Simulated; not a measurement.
Ideal-gas functions of C3H3FOSe (`OC1(F)C=C[Se]1`) at 400 K and 1 bar, from a frequency run at PBE0-D4/def2-TZVP.

Molar mass 153.01 g/mol, point group C1 (symmetry number 1), electronic degeneracy 1, moments of inertia 126.763, 250.785, 289.361 u Å². Harmonic wavenumbers (cm⁻¹, unscaled): 206, 239, 258, 368, 461, 511, 553, 629, 731, 749, 939, 968, 1068, 1092, 1222, 1256, 1420, 1648, 3211, 3253, 3824.

Use S(trans) = R[1.5 ln M + 2.5 ln T − 1.1517]; rotational temperatures θ = 24.2544 K / I; S(rot) = R[ln(√π/σ · √(T³/θAθBθC)) + 1.5]; for each mode x = 1.438777 ν̃/T, S = R[x/(eˣ − 1) − ln(1 − e⁻ˣ)] and H = RT x/(eˣ − 1); 1 cm⁻¹ = 0.0119627 kJ/mol; R = 8.31446 J/(mol·K).

Q: By hand: the entropy, in J/(mol·K).

A: Translation 177.7. Rotation: θ = 0.1913, 0.0967, 0.0838 K, giving 118.8. Vibration, mode by mode: 10.99, 9.82, 9.23, 6.56, 5.00, 4.33, 3.84, 3.10, 2.32, 2.21, 1.28, 1.18, 0.88, 0.82, 0.56, 0.51, 0.31, 0.15, 0.00, 0.00, 0.00, in all 63.1. Electronic 0.0. Sum 359.6 J/(mol·K).

Q: By hand: H − E and G − E in kJ/mol, counted from the electronic energy.

A: Zero-point energy ½ × 24606 × 0.0119627 = 147.2; thermal vibration 15.5; translation, rotation and pV give 4 RT = 13.3. H − E = 176.0 kJ/mol, and G − E = 176.0 − 400 × 359.6/1000 = 32.2 kJ/mol.

Vibration gives 18 % of the entropy. The sum counts one conformer and one mirror image; others add a mixing term.

Wall-clock times of runs on this molecule (9 atoms): PBE0-D4/def2-TZVP relaxation, 14 s; PBE0-D4/def2-TZVP vibrational analysis, 72 s. They ran on 4 threads of AMD EPYC 9R45. The hosts were shared, so the times are rough. The program was a development build.
